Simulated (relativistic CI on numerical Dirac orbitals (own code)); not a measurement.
What each ingredient does to the levels of Cn XCVI

Base calculation: Dirac-Coulomb-Breit CI, orbitals from a KLI potential per configuration, model QED, unscaled Slater integrals.

Configuration list (outside the closed core [Ne]): 3s²3p⁵, 3s²3p⁴3d, 3s3p⁶, 3s3p⁵3d, 3s3p⁴3d², 3p⁶3d, 3s²3p⁴4s, 3s²3p³3d4p, 3s²3p⁴4p, 3s3p⁴3d4s, 3s²3p⁴4d, 3p⁶4s, 3s²3p⁴4f, 3s²3p³3d4s, 3s²3p²3d²4s, 3s3p³3d²4s, 3s²3p²3d4s², 3s²3p²3d4s4p, 3s²3p²3d4s4d. Double excitations out of closed p, d and f shells are left out; levels of such configurations are missing from the list, as are those of other unlisted configurations, and high levels can miss mixing partners.

Variants: (1) QED terms removed; (2) configuration mixing switched off. Shifts of the energy above 3s²3p⁵ ²P°3/2, in eV, for the lowest level and the first level of each name with at least 55 % of one term (blank where a level changes its place among those of its configuration and J or its character, or is not in the variant):

```
         Level     Base    Δ(1)   Δ(2)
 3s²3p⁵ ²P°3/2     0.00    0.00   0.00
3s²3p⁴3d ⁴F9/2   937.88   +5.55  +0.62
3s²3p⁴3d ²P1/2   956.59   +5.57  +2.66
3s²3p⁴3d ²D5/2   990.09   +5.57  +1.03
 3s²3p⁵ ²P°1/2  2947.17   +1.23  +1.73
3s²3p⁴3d ⁴D1/2  3333.07  +10.38  -5.28
3s²3p⁴3d ²G7/2  3353.72   +7.71  +1.36
3s3p⁵3d ⁴P°1/2  3718.94  +26.02  -1.93
3s3p⁵3d ²P°1/2  3803.83  +25.98  -3.35
3s3p⁵3d ²F°5/2  3804.48  +26.02  -1.64
3s3p⁵3d ²D°3/2  3811.97  +26.02  -1.66
3s²3p⁴3d ²G9/2  3887.86   +6.73  +1.78
3s3p⁴3d² ⁴F3/2  4189.36  +32.32  -2.30
3s3p⁵3d ⁴F°9/2  4253.20  +25.06  -1.62
```

At this charge energies of transitions that change n are usually good to better than 1 %, and those within a shell (Δn = 0) to a few per cent.

Ionisation energy from the two ground configurations alone: base 15692.5 eV; QED terms removed 15698.3 eV.

LS names give the leading component of a level, which can be under half, so a name can repeat, a term be missing and a line seem to break the LS rules.

Run times: 3 timed runs behind this took 0.8 to 1.1 s of wall time each, on one thread of Intel Xeon 6975P-C (Granite Rapids). The hosts were shared with other jobs.
